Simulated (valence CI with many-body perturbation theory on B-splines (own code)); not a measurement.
## Forbidden lines of Hs58+

Method: configuration interaction combined with many-body perturbation theory (CI+MBPT): four valence electrons over a frozen Dirac-Fock core [Kr] 4d10, a basis of 7 s, 7 p, 7 d, 7 f, 4 g, 2 h functions for each j, with the one-electron correlation potential Σ1 (screened to all orders), the two-electron term Σ2, the three-electron term Σ3, Breit, model QED; selected single and double excitations, second order for the rest, scaled by the run's own slope (own B-spline code, finite nucleus).

No measured spectrum was set against this ion. As an estimate, large intervals hold to a few tenths of a per cent, small ones and those within an open d or f shell to about a per cent. The list stops below the first excitations out of the core. The start configuration was taken from a lighter ion of the sequence.

Lines 51 to 100 of 120 in falling wavelength, among levels below 2568100 cm⁻¹, chosen from the decays that carry over 1 % of a level's rate. Wavelengths and rates use the calculated energies. Electric multipoles are in the length gauge, E1 and E2 with the static RPA response of the core. Weak lines are less certain than strong ones. Lines between different terms over intervals too small for the method are left out, as are lines whose strength nearly cancels. Branching is blank where the lifetime is uncertain.

Levels are named by their leading jj configuration (3d3/2^4 stands for four electrons in 3d with j = 3/2), which in mixed levels can hold well under half, so a name can repeat and another be missing. Letters in brackets count levels of one name in rising energy.

| λ vac (Å) | Upper | Lower | Type | A (s⁻¹) | Branch % |
| --- | --- | --- | --- | --- | --- |
| 394.3 | (4f5/2^2 4f7/2^2) J=7 [a] | (4f5/2^3 4f7/2) J=7 | M1 | 2.02e+05 | 39.0 |
| 388.8 | (4f5/2^2 4f7/2^2) J=3 [a] | (4f5/2^3 4f7/2) J=2 [b] | M1 | 4.01e+04 | 5.4 |
| 387.5 | (4f5/2^3 4f7/2) J=3 [a] | (4f5/2^4) J=2 | M1 | 1.47e+04 | 8.5 |
| 383.9 | (4f5/2^2 4f7/2^2) J=7 [a] | (4f5/2^3 4f7/2) J=6 [a] | M1 | 3.14e+05 | 60.4 |
| 383.2 | (4f5/2^2 4f7/2^2) J=8 [a] | (4f5/2^3 4f7/2) J=8 | M1 | 3.20e+05 | 68.1 |
| 383.0 | (4f5/2^2 4f7/2^2) J=4 [b] | (4f5/2^3 4f7/2) J=5 [b] | M1 | 3.49e+04 | 7.2 |
| 381.5 | (4f5/2^3 4f7/2) J=2 [a] | (4f5/2^4) J=2 | M1 | 2.37e+05 | 99.9 |
| 376.5 | (4f5/2^2 4f7/2^2) J=8 [a] | (4f5/2^3 4f7/2) J=7 | M1 | 1.50e+05 | 31.9 |
| 373.6 | (4f5/2^2 4f7/2^2) J=2 [a] | (4f5/2^3 4f7/2) J=3 [b] | M1 | 1.70e+05 | 21.3 |
| 372.6 | (4f5/2^2 4f7/2^2) J=1 [a] | (4f5/2^3 4f7/2) J=2 [b] | M1 | 2.61e+05 | 49.3 |
| 370.4 | (4f5/2^3 4f7/2) J=3 [b] | (4f5/2^4) J=2 | M1 | 5.26e+05 | 95.4 |
| 370.0 | (4f5/2^2 4f7/2^2) J=4 [a] | (4f5/2^3 4f7/2) J=3 [a] | M1 | 2.22e+05 | 22.6 |
| 368.9 | (4f5/2^2 4f7/2^2) J=2 [b] | (4f5/2^3 4f7/2) J=2 [b] | M1 | 4.07e+05 | 61.5 |
| 368.3 | (4f5/2^2 4f7/2^2) J=6 [b] | (4f5/2^3 4f7/2) J=5 [b] | M1 | 1.28e+05 | 43.3 |
| 368.0 | (4f5/2^2 4f7/2^2) J=3 [a] | (4f5/2^3 4f7/2) J=3 [b] | M1 | 2.76e+04 | 3.7 |
| 367.9 | (4f5/2^2 4f7/2^2) J=5 [b] | (4f5/2^3 4f7/2) J=5 [b] | M1 | 2.00e+05 |  |
| 361.1 | (4f5/2^2 4f7/2^2) J=4 [c] | (4f5/2^3 4f7/2) J=5 [b] | M1 | 1.36e+04 | 1.8 |
| 357.6 | (4f5/2^2 4f7/2^2) J=2 [a] | (4f5/2^3 4f7/2) J=3 [a] | M1 | 1.46e+05 | 18.2 |
| 357.6 | (4f5/2^2 4f7/2^2) J=3 [a] | (4f5/2^3 4f7/2) J=2 [a] | M1 | 4.21e+05 | 56.8 |
| 355.0 | (4f5/2^2 4f7/2^2) J=5 [a] | (4f5/2^3 4f7/2) J=6 [a] | M1 | 2.63e+04 | 3.5 |
| 353.7 | (4f5/2^2 4f7/2^2) J=6 [a] | (4f5/2^3 4f7/2) J=5 [a] | M1 | 9.00e+05 | 91.2 |
| 352.5 | (4f5/2^2 4f7/2^2) J=3 [a] | (4f5/2^3 4f7/2) J=3 [a] | M1 | 2.19e+05 | 29.5 |
| 352.1 | (4f5/2^3 4f7/2) J=4 [a] | (4f5/2^4) J=4 | M1 | 4.22e+05 | 99.9 |
| 351.4 | (4f5/2^3 4f7/2) J=2 [b] | (4f5/2^4) J=2 | M1 | 8.48e+04 | 99.6 |
| 350.0 | (4f5/2^2 4f7/2^2) J=2 [b] | (4f5/2^3 4f7/2) J=3 [b] | M1 | 6.02e+04 | 9.1 |
| 340.7 | (4f5/2^2 4f7/2^2) J=2 [b] | (4f5/2^3 4f7/2) J=2 [a] | M1 | 1.92e+05 | 29.0 |
| 339.3 | (4f5/2^2 4f7/2^2) J=2 [c] | (4f5/2^3 4f7/2) J=2 [b] | M1 | 5.06e+04 | 6.9 |
| 339.1 | (4f5/2^2 4f7/2^2) J=2 [a] | (4f5/2^3 4f7/2) J=1 [a] | M1 | 4.75e+05 | 59.4 |
| 337.1 | (4f5/2^2 4f7/2^2) J=9 | (4f5/2^3 4f7/2) J=8 | M1 | 3.37e+05 | 99.9 |
| 336.8 | (4f5/2^2 4f7/2^2) J=4 [b] | (4f5/2^3 4f7/2) J=3 [b] | M1 | 2.06e+05 | 42.6 |
| 333.0 | (4f5/2^2 4f7/2^2) J=4 [a] | (4f5/2^3 4f7/2) J=4 [a] | M1 | 5.75e+05 | 58.6 |
| 331.0 | (4f5/2^2 4f7/2^2) J=5 [a] | (4f5/2^3 4f7/2) J=4 [a] | M1 | 4.68e+05 | 62.5 |
| 330.4 | (4f5/2^2 4f7/2^2) J=8 [b] | (4f5/2^3 4f7/2) J=8 | M1 | 2.14e+03 | 1.3 |
| 328.9 | (4f5/2^2 4f7/2^2) J=3 [b] | (4f5/2^3 4f7/2) J=2 [b] | M1 | 7.36e+04 | 21.6 |
| 328.5 | (4f5/2^3 4f7/2) J=6 [a] | (4f5/2^4) J=4 | E2 | 2.55e+01 | 1.1 |
| 325.4 | (4f5/2^2 4f7/2^2) J=8 [b] | (4f5/2^3 4f7/2) J=7 | M1 | 1.61e+05 | 97.9 |
| 323.8 | (4f5/2^2 4f7/2^2) J=4 [b] | (4f5/2^3 4f7/2) J=3 [a] | M1 | 1.17e+05 | 24.2 |
| 323.3 | (4f5/2^2 4f7/2^2) J=2 [c] | (4f5/2^3 4f7/2) J=3 [b] | M1 | 1.42e+05 | 19.4 |
| 322.4 | (4f5/2^2 4f7/2^2) J=1 [a] | (4f5/2^3 4f7/2) J=1 [a] | M1 | 2.66e+05 | 50.2 |
| 319.8 | (4f5/2^2 4f7/2^2) J=4 [c] | (4f5/2^3 4f7/2) J=3 [b] | M1 | 5.59e+05 | 75.9 |
| 318.7 | (4f5/2^2 4f7/2^2) J=3 [a] | (4f5/2^3 4f7/2) J=4 [a] | M1 | 3.10e+04 | 4.2 |
| 318.4 | (4f5/2^3 4f7/2) J=3 [a] | (4f5/2^4) J=4 | M1 | 1.58e+05 | 91.2 |
| 315.3 | (4f5/2^2 4f7/2^2) J=2 [c] | (4f5/2^3 4f7/2) J=2 [a] | M1 | 2.21e+05 | 30.3 |
| 313.8 | (4f5/2^2 4f7/2^2) J=3 [b] | (4f5/2^3 4f7/2) J=3 [b] | M1 | 6.16e+04 | 18.1 |
| 311.3 | (4f5/2^2 4f7/2^2) J=2 [c] | (4f5/2^3 4f7/2) J=3 [a] | M1 | 2.21e+05 | 30.2 |
| 310.5 | (4f5/2^2 4f7/2^2) J=6 [b] | (4f5/2^3 4f7/2) J=7 | M1 | 9.63e+03 | 3.3 |
| 308.0 | (4f5/2^2 4f7/2^2) J=4 [c] | (4f5/2^3 4f7/2) J=3 [a] | M1 | 4.60e+04 | 6.2 |
| 306.7 | (4f5/2^3 4f7/2) J=3 [b] | (4f5/2^4) J=4 | M1 | 2.54e+04 | 4.6 |
| 306.3 | (4f5/2^2 4f7/2^2) J=3 [b] | (4f5/2^3 4f7/2) J=2 [a] | M1 | 7.53e+04 | 22.1 |
| 304.0 | (4f5/2^2 4f7/2^2) J=6 [b] | (4f5/2^3 4f7/2) J=6 [a] | M1 | 1.35e+05 | 45.5 |

The run behind this needed 2.2 min of wall time on one thread of Intel Xeon at 2.3 GHz. The host was shared, so the time is rough.
